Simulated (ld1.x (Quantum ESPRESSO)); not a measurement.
# Configuration tests for Dy (PAW)

dysprosium, PAW, made with ld1.x (Quantum ESPRESSO) 7.5 (PBEsol, scalar-relativistic). Core [Kr] 4d10, reference 4f10 5s2 5p6 5d0 6s2 6p0. Waves: 5s (bound): rcut 1.95, rcutus 2.30 bohr; 6s (bound): rcut 1.95, rcutus 2.30 bohr; 5p (bound): rcut 2.05, rcutus 2.25 bohr; 6p (bound, empty): rcut 2.05, rcutus 2.25 bohr; 5d (bound, empty): rcut 2.00, rcutus 2.40 bohr; 5d channel at 0.65 Ry: rcut 2.00, rcutus 2.40 bohr; 4f (bound): rcut 0.90, rcutus 1.15 bohr; 4f channel at 2.85 Ry: rcut 0.90, rcutus 1.15 bohr. Local part: all-electron potential smoothed inside 0.90 bohr (lloc = -1). Core correction: a·sin(br)/r model core, default radius (ld1.x builds one for every PAW set, though the input has nlcc=.false.). Augmentation charge: BESSEL, radius 0.70 bohr.

Energies are relative to the spin-unpolarised reference configuration 4f10 5s2 5p6 5d0 6s2 6p0; without spin polarisation the order of configurations can differ from experiment.

Its overlap operator is not positive definite in a basis up to 400 Ry (lowest eigenvalue s -0.17, p -0.30), so the file is unfit for use: the generalised eigenproblem breaks down once the basis is large enough, and its test numbers describe a broken file.

| valence configuration | charge | ΔE all-electron (eV) | error AE − PS (meV) |
| --- | --- | --- | --- |
| 4f10 5s2 5p6 5d0 6s1 6p0 | +1 | 6.251 | -5.6 |
| 4f10 5s2 5p6 5d0 6s0 6p0 | +2 | 17.805 | -14 |
| 4f9 5s2 5p6 5d0 6s0 6p0 | +3 | 43.506 | -140 |
| 4f8 5s2 5p6 5d0 6s0 6p0 | +4 | 88.255 | -1005 |
| 4f9 5s2 5p6 5d0 6s2 6p0 | +1 | 10.271 | -208 |
| 4f10 5s2 5p6 5d1 6s0 6p0 | +1 | 8.356 | -8.9 |
| 4f10 5s2 5p6 5d0.5 6s1.5 6p0 | 0 | 1.305 | -1.4 |

Levels in the configuration 4f10 5s2 5p6 5d1 6s0 6p0:

```tsv
level	all-electron (eV)	pseudo (eV)
4f	-7.920	-7.868
5s	-53.691	-53.710
5p	-30.201	-30.209
5d	-5.764	-5.765
```

The ghost test of this file was not conclusive.

Cost: the calculation behind this needed 3.4 s of wall time on one thread (processor not recorded).
